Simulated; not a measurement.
Values are calculated unless marked as measured or tabulated.
Sg III, configuration [Rn] 5f14 6d3 7s1. Code: a radial shooting solver on a logarithmic mesh with Libxc functionals. Model: scalar-relativistic Kohn-Sham, BLYP, spin-polarised, spherical densities, finite nucleus; open shells are filled with parallel spins first (spin-orbit coupling, left out, can overturn this in heavy ions); Fermi nuclear charge, rms radius 5.97 fm (estimated from 0.836 A^(1/3) + 0.57 fm).

Local quantities along the radius. ELF = 1/(1 + alpha^2) is the electron localisation function; alpha = (tau - tau_W)/tau_unif compares the Pauli kinetic energy density with that of the uniform gas (summed over spins); 4 pi r^2 rho is in e/bohr; r v_xc is r times the local exchange-correlation potential of spin up (hartree bohr). tau is taken from the large components.

r (bohr)	ELF	alpha	4 pi r^2 rho	r v_xc
0.0006479	1.000	0.01421	29.94	-0.1658
0.0007543	1.000	0.01554	35.64	-0.1768
0.0008851	1.000	0.01723	42.61	-0.1897
0.00103	1.000	0.01917	50.22	-0.2035
0.001209	1.000	0.02169	59.33	-0.2198
0.001408	0.999	0.02468	69.04	-0.2368
0.001639	0.999	0.02845	79.72	-0.2555
0.001923	0.999	0.03356	91.88	-0.2768
0.002239	0.998	0.03995	104.1	-0.2986
0.002627	0.998	0.04900	117.2	-0.3229
0.003059	0.996	0.06081	129.4	-0.3469
0.003589	0.994	0.07835	141.2	-0.3727
0.004179	0.990	0.1025	150.8	-0.3971
0.004865	0.981	0.1380	157.8	-0.4208
0.005709	0.963	0.1951	161.8	-0.4441
0.006646	0.928	0.2792	161.9	-0.4640
0.007799	0.852	0.4171	158.1	-0.4818
0.009079	0.726	0.6151	151.9	-0.4959
0.01065	0.552	0.9010	144.5	-0.5085
0.0124	0.410	1.199	139.3	-0.5205
0.01444	0.340	1.393	138.8	-0.5371
0.01695	0.354	1.351	146.0	-0.5706
0.01973	0.445	1.117	160.9	-0.6271
0.02315	0.586	0.8405	182.3	-0.7046
0.02695	0.697	0.6587	202.8	-0.7772
0.03163	0.750	0.5771	216.4	-0.8388
0.03682	0.730	0.6080	216.2	-0.8767
0.04286	0.629	0.7683	203.2	-0.8927
0.0503	0.458	1.087	183.8	-0.8938
0.05856	0.354	1.352	172.8	-0.9021
0.06872	0.392	1.244	178.9	-0.9667
0.08	0.543	0.9182	198.2	-1.086
0.09388	0.676	0.6930	214.6	-1.197
0.1093	0.687	0.6748	208.8	-1.242
0.1272	0.561	0.8841	181.4	-1.226
0.1493	0.367	1.314	150.9	-1.183
0.1738	0.351	1.359	143.3	-1.212
0.204	0.538	0.9270	156.8	-1.378
0.2375	0.687	0.6747	164.5	-1.499
0.2787	0.689	0.6718	144.3	-1.502
0.3244	0.528	0.9448	105.9	-1.400
0.3777	0.317	1.468	74.07	-1.275
0.4432	0.343	1.384	62.50	-1.272
0.5159	0.556	0.8944	63.62	-1.413
0.6055	0.645	0.7422	61.29	-1.484
0.7048	0.593	0.8288	51.46	-1.460
0.8271	0.500	0.9991	38.60	-1.391
0.9629	0.462	1.079	28.53	-1.331
1.121	0.484	1.032	21.00	-1.286
1.315	0.512	0.9753	14.69	-1.234
1.531	0.493	1.014	9.807	-1.167
1.797	0.437	1.136	6.022	-1.086
2.092	0.404	1.215	3.688	-1.012
2.455	0.411	1.198	2.177	-0.9334
2.858	0.411	1.196	1.259	-0.8304
3.327	0.354	1.351	0.6494	-0.6953
3.905	0.221	1.879	0.2659	-0.5451
4.546	0.089	3.191	0.08962	-0.4219
5.335	0.019	7.106	0.02112	-0.3217
6.21	0.003	19.55	0.003841	-0.2466
7.288	0.000	76.25	0.0004260	-0.1831

On this mesh the ELF has minima near r = 0.014, 0.059, 0.17, 0.38, 0.96 bohr, which separate the shells, and maxima near 0.032 (0.75), 0.11 (0.69), 0.28 (0.69), 0.61 (0.64), 1.3 (0.51), 2.9 (0.41).

Run time: the calculation behind this took 0.47 s of wall time on one thread (processor not recorded).
